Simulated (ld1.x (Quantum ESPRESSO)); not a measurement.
**tantalum (Ta): PAW pseudisation with PBE, scalar-relativistic reference atom.**

ld1.x (Quantum ESPRESSO) 7.5 input, shortened:

```
&input
   title='Ta', zed=73., rel=1, dft='PBE', iswitch=3,
   config='[Xe] 4f14 5d3 6s1.5 6p0'
 /
 &inputp
   pseudotype=3, lpaw=.true., tm=.true., lloc=-1, rcloc=1.40,
   nlcc=.true., new_core_ps=.true., rcore=0.45,
   which_augfun='PSQ', rmatch_augfun_nc=.true.
 /
8
6S  1  0   1.50   0.00  1.80  2.15  0.0
6S  1  0   0.00   0.10  1.80  2.15  0.0
6P  2  1   0.00   0.00  3.10  3.30  0.0
6P  2  1   0.00   0.80  3.10  3.30  0.0
5D  3  2   3.00   0.00  1.40  1.80  0.0
5D  3  2   0.00   0.05  1.40  1.80  0.0
4F  4  3  14.00   0.00  0.50  0.60  0.0
4F  4  3   0.00  -1.35  0.50  0.60  0.0
 &test
   configts(1)='4f14 5d3 6s1.5 6p0'
 /
```

All-electron outer shells of the reference configuration (PBE, scalar-relativistic, ld1.x):

| shell | level (eV) | outermost node (bohr) | outermost maximum (bohr) |
| --- | --- | --- | --- |
| 5s | -76.44 | 0.54 | 0.98 |
| 5p | -42.85 | 0.58 | 1.13 |
| 4f | -28.14 | – | 0.44 |
| 6s | -8.44 | 1.32 | 2.71 |
| 5d | -6.91 | 0.65 | 1.58 |
| 6p | -3.89 | 1.59 | 3.66 |

Task: Does the generator finish with these settings?

Result: No. ld1.x (Quantum ESPRESSO) 7.5 stopped with "run_pseudo: Errors in PS-KS equation": the pseudo-atom solver did not find the valence states with the expected number of nodes, which is the usual sign of a ghost state. Before that it printed "Warning: n=1, l=0 expected 0 nodes, found 1".

The run behind this lasted 0.77 s of wall time on one thread (processor not recorded).
